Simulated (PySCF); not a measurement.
**Computed vibrations of Yb(HCOO)3**

Yb(HCOO)3 (singlet in the valence; each metal's 4f electrons, 13 of them, lie in its core potential, out of spins and levels). PySCF 2.14.0, RKS PBE, Yb lcecp-1-SVP with ECP59, O def2-SVP, C def2-SVP, H def2-SVP; non-relativistic Hamiltonian with scalar-relativistic core potentials where named; density fitting; no spin-orbit coupling. Central differences of gradients.

```xyz
13

Yb    0.0000    0.0000    0.0000
O     2.0039    0.0000    1.1120
O     2.0039    0.0000   -1.1120
C     2.6300    0.0000    0.0000
H     3.7492    0.0000    0.0000
O    -1.0019    1.7354    1.1120
O    -1.0019    1.7354   -1.1120
C    -1.3150    2.2776    0.0000
H    -1.8746    3.2469    0.0000
O    -1.0019   -1.7354    1.1120
O    -1.0019   -1.7354   -1.1120
C    -1.3150   -2.2776    0.0000
H    -1.8746   -3.2469    0.0000
```

Run from Python with OMP_NUM_THREADS=4. Where DIIS fails, smearing, a level shift and second-order steps follow.
It took 2.6 min on 4 threads of Arm Neoverse V1, with other jobs on the host.

Q: What are the harmonic wavenumbers and infrared intensities?

A: Modes are labelled in D3h; negative numbers are unstable modes, those under 60 cm⁻¹ near the noise; a finer grid moves soft modes by up to 10 cm⁻¹.
| cm⁻¹ | km/mol | symmetry |
| --- | --- | --- |
| -76 | – | a1'' |
| -18 | – | e'' |
| -18 | – | e'' |
| 59 | 3.1 | a2'' |
| 75 | 0.1 | e' |
| 75 | 0.1 | e' |
| 211 | 0.0 | a2' |
| 244 | 8.8 | e' |
| 244 | 8.8 | e' |
| 258 | 8.8 | a2'' |
| 273 | 0.0 | e'' |
| 273 | 0.0 | e'' |
| 297 | 0.0 | a1' |
| 322 | 115.6 | e' |
| 322 | 115.6 | e' |
| 796 | 98.7 | e' |
| 796 | 98.7 | e' |
| 811 | 0.0 | a1' |
| 1024 | 0.0 | a2' |
| 1025 | 0.2 | e' |
| 1025 | 0.2 | e' |
| 1294 | 0.0 | e'' |
| 1294 | 0.0 | e'' |
| 1295 | 129.5 | a2'' |
| 1362 | 204.1 | e' |
| 1362 | 204.1 | e' |
| 1368 | 0.0 | a1' |
| 1563 | 0.0 | e'' |
| 1563 | 0.0 | e'' |
| 1588 | 825.9 | a2'' |
| 2971 | 112.7 | e' |
| 2971 | 112.7 | e' |
| 2973 | 0.0 | a1' |

Q: Is this a minimum?

A: No: 1 unstable (and 2 more above −25 cm⁻¹, within the noise); the lowest moves the atoms so:
```
Yb   0.00  0.00  0.00
O    0.00  0.41  0.00
O    0.00 -0.41  0.00
C    0.00  0.00  0.00
H    0.00  0.00  0.00
O   -0.35 -0.20  0.00
O    0.35  0.20  0.00
C    0.00  0.00  0.00
H    0.00  0.00  0.00
O    0.35 -0.20  0.00
O   -0.35  0.20  0.00
C    0.00  0.00  0.00
H    0.00  0.00  0.00
```

An lcecp potential fixes the number of 4f electrons, so in runs with it no electron can move into or out of that shell.
